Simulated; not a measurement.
Reactions of C2H6Si, SMILES `CC[SiH]`.

Calculated with an electronic-structure code (gas phase, PBE0-D4/def2-TZVP geometries, no zero-point term in ΔE). CBS: MP2 limit from def2 TZ/QZ plus the TZ coupled-cluster correction, frozen cores. This one scheme is used for every species. DFT in def2-TZVPP. def2 core potentials past Kr. For Ga, Zr outer-core shells are correlated without core-valence functions, which leaves a few kJ/mol of doubt a bond. Scalar relativity is left out up to krypton. Each species was taken in one conformer, which may not be the lowest.

```json
{"reaction": "`CC[SiH]` + `SBCl` → `[SiH]Cl` + `CCBS`", "CCSD(T)/CBS(def2) (kcal/mol)": "-14.1"}
{"reaction": "`CC[SiH]` + CH₃SH → `CS[SiH]` + ethane", "CCSD(T)/CBS(def2) (kcal/mol)": "-34.9"}
{"reaction": "`CC[SiH]` + `CC[O][Zr]([OH])([OH])[O]CC` → `CC[O][Zr]([OH])([O]CC)[O]CC` + `[SiH2]`", "CCSD(T)/CBS(def2) (kcal/mol)": "?"}
{"reaction": "`CC[SiH]` + `[CH3][GaH][Cl]` → `C[CH2][Ga]([CH3])[Cl]` + `[SiH2]`", "CCSD(T)/CBS(def2) (kcal/mol)": "?"}
{"reaction": "`CC[SiH]` + `CO[SiH](F)[SiH3]` → `CO[SiH]` + `CC[SiH](F)[SiH3]`", "CCSD(T)/CBS(def2) (kcal/mol)": "-9.7"}
{"reaction": "`CC[SiH]` + silanol → `[SiH]O[SiH3]` + ethane", "CCSD(T)/CBS(def2) (kcal/mol)": "-37.3"}
{"reaction": "`CC[SiH]` + `CC(C)[O][GaH][Cl]` → `CC(C)O[SiH]` + `C[CH2][GaH][Cl]`", "CCSD(T)/CBS(def2) (kcal/mol)": "-18.7"}
{"reaction": "`CC[SiH]` + `CSC(C)C` → `CCSC(C)C` + `C[SiH]`", "CCSD(T)/CBS(def2) (kcal/mol)": "-3.3"}
{"reaction": "`CC[SiH]` + `C[Si](N)(O)F` → `CO[Si](C)(N)F` + `C[SiH]`", "CCSD(T)/CBS(def2) (kcal/mol)": "?"}
```

Q: Fill in the missing values. (An estimate is asked.)

A: The calculation gave: `CC[SiH]` + `CC[O][Zr]([OH])([OH])[O]CC` → `CC[O][Zr]([OH])([O]CC)[O]CC` + `[SiH2]`: +15.2 kcal/mol; `CC[SiH]` + `[CH3][GaH][Cl]` → `C[CH2][Ga]([CH3])[Cl]` + `[SiH2]`: -0.1 kcal/mol; `CC[SiH]` + `C[Si](N)(O)F` → `CO[Si](C)(N)F` + `C[SiH]`: +10.9 kcal/mol.

Largest T1 diagnostic: 0.016, for `CS[SiH]`.

Wall-clock times of runs on species here (3 to 27 atoms): PBE0-D4/def2-TZVPP single point (25 runs), 0.25 to 15 s each on 2 to 11 threads, plus one NVIDIA H100 GPU for 6 of the runs; PBE0-D4/def2-TZVP vibrational analysis (20 runs), 0.9 s to 4.4 min each on 2 to 4 threads, plus one NVIDIA H100 GPU for one of the runs. They ran on various AMD EPYC, Arm Neoverse and Intel Xeon processors (where recorded). Some hosts and some GPUs were shared with other jobs. The program was a development build.
